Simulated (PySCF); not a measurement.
## Relaxation of singlet AcOCl

All numbers come from B3LYP/[Ac Stuttgart RSC 1997 with ECP60, O def2-SVP, Cl def2-SVP], scalar-relativistic core potentials, density fitting, no spin–orbit coupling, PySCF. A (50,194) grid was used.

A start displaced from a saddle point along its imaginary mode, of Cs symmetry, held to at least that symmetry:

```xyz
3
charge 0 multiplicity 1, angstrom
Ac    0.0000    0.0297   -0.2466
O     0.0002   -0.2500   -2.2096
Cl    0.0001   -0.0785    2.6115
```

What does it relax to?

It ends at Cs with Ac–Cl 2.749 Å, Ac–O 1.967 Å; Cl–Ac–O 114.7° (after a last refinement on a finer grid). A frequency run shows a minimum.

How much energy is released, and in how many steps?

36.2 kJ/mol in 13 steps.

Stability towards spin polarisation was not tested. With an element this heavy the missing spin–orbit coupling can shift these numbers.

Cost: of two timed runs behind this (inputs of 3 atoms), the shorter took 48 s of wall time and the longer 59 s, on 4 threads (processor not recorded).
